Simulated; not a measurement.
Consider the ligand exchange at the Si–N bond: `C[SiH](N)O` + HI → `C[SiH](O)I` + NH₃.

Program: an electronic-structure code. Geometries: PBE0-D4/def2-TZVP. ΔE: electronic, gas phase. CCSD(T)/CBS adds triple-zeta CCSD(T) − MP2 to the extrapolated MP2 energy (def2 sets, frozen cores). This one scheme is used for every species. DFT in def2-TZVPP. B3LYP here is the variant with VWN-RPA as its local correlation; programs differ in this. Elements past krypton have def2 core potentials. For I outer-core shells are correlated without core-valence functions, which leaves a few kJ/mol of doubt a bond. Each species was taken in one conformer, which may not be the lowest.

`C[SiH](N)O`:

```xyz
11

C    -0.825   -1.195    0.149
Si   -0.130    0.528    0.272
N     0.808    0.786   -1.141
O     0.803    0.760    1.612
H    -1.371   -1.448    1.060
H    -1.520   -1.282   -0.691
H    -0.033   -1.936    0.012
H    -1.221    1.517    0.473
H     1.171    1.695   -1.375
H     0.650    0.232   -1.966
H     1.667    0.343    1.594
```

HI:

Z-matrix (Å, degrees):
```
I
H 1 1.610
```

`C[SiH](O)I`:

Z-matrix (Å, degrees):
```
C
Si 1 1.854
H 1 1.092 2 110.3
H 1 1.094 2 109.8 3 119.7
H 1 1.092 2 111.2 3 -120.0
O 2 1.638 1 113.4 3 -177.4
I 2 2.460 1 107.8 3 61.1
H 2 1.478 1 112.6 3 -57.5
H 6 0.959 2 118.4 1 -72.2
```

NH₃:

```xyz
4

N     0.158   -0.183   -0.146
H    -0.807   -0.191   -0.452
H     0.157   -0.394    0.845
H     0.493    0.768   -0.246
```

```tsv
species	B3LYP energy (Eh)
`C[SiH](N)O`	-461.99778
HI	-298.40577
`C[SiH](O)I`	-703.82545
NH₃	-56.58862
```

(1) Work out ΔE.

Largest T1 diagnostic among the species: 0.010.

## Answers

(1) ΔE = (-703.82545) + (-56.58862) − (-461.99778) − (-298.40577) = -0.01052 Eh = -6.6 kcal/mol. CCSD(T)/CBS gives -8.6 kcal/mol.

The D4 term adds −0.9 kcal/mol with B3LYP and −0.5 kcal/mol with PBE0; it sums over pairs of atoms, weighted by their polarisabilities, and B3LYP, whose exchange is more repulsive, gets the larger term.

Wall-clock times of runs on species here (2 to 11 atoms): PBE0-D4/def2-TZVPP single point (4 runs), 0.35 to 3.5 s each on 2 to 4 threads; PBE0-D4/def2-TZVP vibrational analysis (3 runs), 3.6 s to 2.5 min each on 2 threads; PBE0-D4/def2-TZVP relaxation (4 runs), 2 to 35 s each on 2 to 4 threads; CCSD(T)/def2-TZVPP single point (4 runs), 0.8 s to 2.5 min each on 2 to 4 threads. They ran on AMD EPYC 7R13 or Arm Neoverse V1 (where recorded). Some hosts were shared, so the times are rough. The program was a development build.
